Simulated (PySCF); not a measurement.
Molecule: `C[SiH]([SiH3])[SiH3]`, CH10Si3.

Molfile (atoms numbered from 1):
```
CH10Si3
     RDKit          3D

 14 13  0  0  0  0  0  0  0  0999 V2000
    0.0898    1.8246   -0.8648 C   0  0  0  0  0  0  0  0  0  0  0  0
   -0.0809    0.3861    0.3510 Si  0  0  0  0  0  4  0  0  0  0  0  0
   -1.9020   -0.9792   -0.2192 Si  0  0  0  0  0  4  0  0  0  0  0  0
    1.8576   -0.9373    0.3523 Si  0  0  0  0  0  4  0  0  0  0  0  0
   -0.8212    2.4421   -0.8739 H   0  0  0  0  0  0  0  0  0  0  0  0
    0.9402    2.4676   -0.5908 H   0  0  0  0  0  0  0  0  0  0  0  0
    0.2593    1.4458   -1.8844 H   0  0  0  0  0  0  0  0  0  0  0  0
   -0.2977    0.9029    1.7425 H   0  0  0  0  0  0  0  0  0  0  0  0
   -3.1824   -0.2030   -0.2171 H   0  0  0  0  0  0  0  0  0  0  0  0
   -1.6994   -1.5436   -1.5914 H   0  0  0  0  0  0  0  0  0  0  0  0
   -2.0300   -2.1160    0.7447 H   0  0  0  0  0  0  0  0  0  0  0  0
    1.7190   -2.0688    1.3212 H   0  0  0  0  0  0  0  0  0  0  0  0
    3.0648   -0.1330    0.7243 H   0  0  0  0  0  0  0  0  0  0  0  0
    2.0791   -1.5097   -1.0137 H   0  0  0  0  0  0  0  0  0  0  0  0
  1  2  1  0
  2  3  1  0
  2  4  1  0
  1  5  1  0
  1  6  1  0
  1  7  1  0
  2  8  1  0
  3  9  1  0
  3 10  1  0
  3 11  1  0
  4 12  1  0
  4 13  1  0
  4 14  1  0
M  END
```

Spin–spin couplings on one PBE0-D3(BJ)/def2-SVP geometry, PySCF 2.14, gas phase, non-relativistic, equivalent pairs averaged (spin–dipole term only in couplings to heteroatoms); isotopes 29Si, 1H, 13C; basis pcJ-1.

Problem. How do the couplings (Hz) change with the functional? Times are CPU seconds on shared hosts with different chips, so compare them loosely.

Solution. 
| functional | functions | 1J(Si3,H9) | 1J(Si2,H8) | 1J(C1,H5) | 1J(Si2,Si3) | 1J(C1,Si2) | 2J(H5,H6) | 2J(Si2,H5) | core-s |
| --- | --- | --- | --- | --- | --- | --- | --- | --- | --- |
| HF | 220 | -244.1 | -232.4 | 158.1 | 141.5 | -88.8 | -30.0 | 19.4 | 51 |
| LDA | 220 | -168.1 | -165.7 | 104.0 | 36.8 | -21.9 | -9.0 | 2.6 | 20 |
| PBE | 220 | -185.4 | -179.0 | 123.0 | 46.8 | -32.0 | -13.0 | 4.4 | 33 |
| KT2 | 220 | -214.0 | -207.5 | 130.1 | 51.2 | -28.1 | -17.6 | 5.6 | 32 |
| B3LYP | 220 | -206.4 | -197.7 | 134.0 | 66.3 | -42.2 | -14.7 | 5.5 | 82 |
| PBE0 | 220 | -193.4 | -186.8 | 126.2 | 64.1 | -41.7 | -15.2 | 6.8 | 48 |
| B97-2 | 220 | -204.4 | -194.4 | 120.8 | 77.1 | -49.9 | -12.9 | 5.3 | 45 |
| BHandHLYP | 220 | -218.9 | -209.5 | 142.9 | 87.0 | -55.6 | -18.1 | 8.6 | 51 |
| CAM-B3LYP | 220 | -201.7 | -193.5 | 131.0 | 71.7 | -43.7 | -15.0 | 6.4 | 67 |

Hardware for the timed runs behind this: one thread of Arm Neoverse N1 or Arm Neoverse V1. The machines were shared with other jobs.
